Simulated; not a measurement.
Values are calculated unless marked as measured or tabulated.
Correlation energies from several functionals, in hartree. Species: Lu3+ [Xe] 4f14; Fr [Rn] 7s1; Al+ [Ne] 3s2. Level of theory: non-relativistic Kohn-Sham, LDA (Slater exchange, Perdew-Wang correlation), spin-polarised, spherical densities, point nucleus (a radial shooting solver on a logarithmic mesh with Libxc functionals). Every spin shell is full or empty, so the densities are truly spherical. Functionals are evaluated on that one density, not self-consistently.

[
 {"functional": "PW92", "Lu3+": "-7.1115", "Fr": "-9.0785", "Al+": "-0.93042"},
 {"functional": "VWN5", "Lu3+": "-7.1415", "Fr": "-9.1144", "Al+": "-0.93481"},
 {"functional": "PZ", "Lu3+": "-7.1153", "Fr": "-9.0891", "Al+": "-0.92800"},
 {"functional": "Wigner", "Lu3+": "-3.7002", "Fr": "-4.6672", "Al+": "-0.61590"},
 {"functional": "LYP", "Lu3+": "-3.7133", "Fr": "-4.7048", "Al+": "-0.48179"},
 {"functional": "OP (B88)", "Lu3+": "-3.6443", "Fr": "-4.6139", "Al+": "-0.46337"},
 {"functional": "r2SCAN", "Lu3+": "-4.1960", "Fr": "-5.4215", "Al+": "-0.42978"},
 {"functional": "Tao-Mo", "Lu3+": "-4.0316", "Fr": "-5.2483", "Al+": "-0.38208"}
]

Cost: 3 timed runs behind this took 0.11 to 0.29 s of wall time each, on one thread of Arm Neoverse V2. The hosts were shared with other jobs, which can slow a run.
